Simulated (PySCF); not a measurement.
Someone meant to run SCAN/def2-SV(P) (PySCF) on CH₅Si, charge +1, singlet, geometry from GFN2-xTB (a state made from the parent by changing its charge).

Here is a job for PySCF.
```python
from pyscf import gto, scf, dft

mol = gto.M(
    atom='''
C 
Si 1 1.866565
H  1 1.094656 2 111.719968
H  1 1.095783 3 107.456500 2 -123.156673
H  1 1.093993 3 106.706923 4 -114.717579
H  2 1.458136 1 121.808374 5 -69.318085
H  2 1.457368 6 115.896922 1 -179.611910
''',
    basis='def2-sv(p)',
    verbose=4,
)

mf = dft.RKS(mol)
mf.xc = 'scan'
mf.kernel()
mf.analyze()
```

It wrote (shortened):

```
Traceback (most recent call last):
  File "input.py", line 3, in <module>
  File "site-packages/pyscf/gto/mole.py", line 119, in M
  File "site-packages/pyscf/gto/mole.py", line 2604, in build
  File "site-packages/pyscf/gto/mole.py", line 2392, in nelec
RuntimeError: Electron number 25 and spin 0 are not consistent
Note mol.spin = 2S = Nalpha - Nbeta, not 2S+1
```

**Question.** Diagnose this run.

**Answer.** The charge was left out. The program stops before any SCF cycle: `RuntimeError: Electron number 25 and spin 0 are not consistent`. Mend: charge=1.
```diff
     basis='def2-sv(p)',
+    charge=1,
 )
```
The mended run converges to -330.13392 Eh.
